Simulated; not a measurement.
Reactions of `[SiH3]C(Cl)Cl`.

Computed with an electronic-structure code on PBE0-D4/def2-TZVP structures; ΔE is electronic, products minus reactants. CBS: MP2 limit from def2 TZ/QZ plus the TZ coupled-cluster correction, frozen cores. This one scheme is used for every species. For Se outer-core shells are correlated without core-valence functions, which leaves a few kJ/mol of doubt a bond. Scalar relativity is left out up to krypton. Each species was taken in one conformer, which may not be the lowest.

```
                                                       reaction  CCSD(T)/CBS(def2) (eV)
                           `[SiH3]C(Cl)Cl` → `ClCCl` + `[SiH2]`                    2.35
          `[SiH3]C(Cl)Cl` + `C1NCS1` → `[SiH3]N1CSC1` + `ClCCl`                       ?
`[SiH3]C(Cl)Cl` + `NC(Cl)=[Se]` → `[SiH3]NC(Cl)=[Se]` + `ClCCl`                   -0.60
    `[SiH3]C(Cl)Cl` + `OC[SiH2]S` → `[SiH3]OC[SiH2]S` + `ClCCl`                   -1.00
```

Problem. Fill in the missing values. (Best estimate.)

Solution. Computed: `[SiH3]C(Cl)Cl` + `C1NCS1` → `[SiH3]N1CSC1` + `ClCCl`: -0.55 eV.

Largest T1 diagnostic: 0.016, for `NC(Cl)=[Se]`.

Wall times of runs on species here (3 to 13 atoms): PBE0-D4/def2-TZVP relaxation (9 runs), 1.3 to 72 s each; PBE0-D4/def2-TZVP vibrational analysis (8 runs), 0.9 s to 4.9 min each. They ran on 2 to 4 threads of various AMD EPYC, Arm Neoverse and Intel Xeon processors (where recorded). Some hosts were shared with other jobs. The program was a development build.
